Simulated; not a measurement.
## A barrier at the coupled-cluster level

Start structure (CH₅BOS, closed shell), relaxed at PBE0-D4/def2-TZVP:

B1  (-0.853, -0.457, 0.375)
O2  (0.072, 0.467, 0.060)
C3  (1.241, 0.131, -0.661)
S4  (-2.335, -0.002, 1.294)
H5  (-2.042, 1.304, 1.415)
H6  (-0.734, -1.608, 0.061)
H7  (1.267, -0.935, -0.905)
H8  (2.114, 0.385, -0.057)
H9  (1.268, 0.714, -1.583)
(Å)

The step: CH₅BOS ([CH3][O][BH][SH]) → CH₄O ([CH3][OH]) + BHS ([BH][S]) (still joined by a long B–O bond); bonds formed: O2–H5; bonds broken: S4–H5; bonds weakened to dative contacts: B1–O2. Program: an electronic-structure code. Basis: def2-TZVPP and def2-QZVPP. Cores are frozen in the correlated methods. Extrapolation: Hartree–Fock as exp(−7.88 √X), correlation as X^−2.97. Energies below are by CCSD(T) at an estimated basis limit (MP2 extrapolated from triple and quadruple zeta, plus CCSD(T) − MP2 in triple zeta).

**Question.** What are the electronic barrier and the energy of the step, from the start structure to the end structure? (Judge from chemistry; the value comes from the calculation.)

**Answer.** Computed: Barrier 43.42 kcal/mol; step energy 35.64 kcal/mol (uphill); reverse barrier, their difference, 7.78 kcal/mol. Barrier and step energy count from the start structure, the reverse barrier from the end structure.

The saddle point: One imaginary mode of 1250i cm⁻¹.
```json
{"pair": "O2–H5", "start (Å)": "2.65", "saddle (Å)": "1.17", "end (Å)": "0.98"}
{"pair": "B1–O2", "start (Å)": "1.34", "saddle (Å)": "1.49", "end (Å)": "1.58"}
{"pair": "S4–H5", "start (Å)": "1.34", "saddle (Å)": "1.77", "end (Å)": "2.47"}
```

Zero-point energy (harmonic, PBE0-D4): ZPE is 41.11 kcal/mol at the start and 39.31 kcal/mol at the saddle, so the barrier goes from 43.42 to 41.62 kcal/mol.

First-order rate constant out of the start structure at 298 K by transition-state theory, with harmonic vibrational free energies alone and no tunnelling: ΔA‡ = 41.77 kcal/mol, so k = (kB T/h) exp(−ΔA‡/kB T) ≈ 10^-18 s⁻¹ (an order of magnitude at best: rotation, the number of equivalent paths and anharmonicity are left out).

T1 diagnostic: at most 0.017.

Labels in which every atom is bracketed show which atoms are joined, not bond orders.

For scale, one of the runs: CCSD(T)/def2-TZVPP, 205 basis functions, launched by `dft run in.yaml --threads 4 --pin off --events-out ev --progress --plain --max-ram 9574MiB`. Time: 53 s of wall clock on 4 CPU threads of an Arm Neoverse V1; the host was shared. Peak host memory: 2.7 GiB.
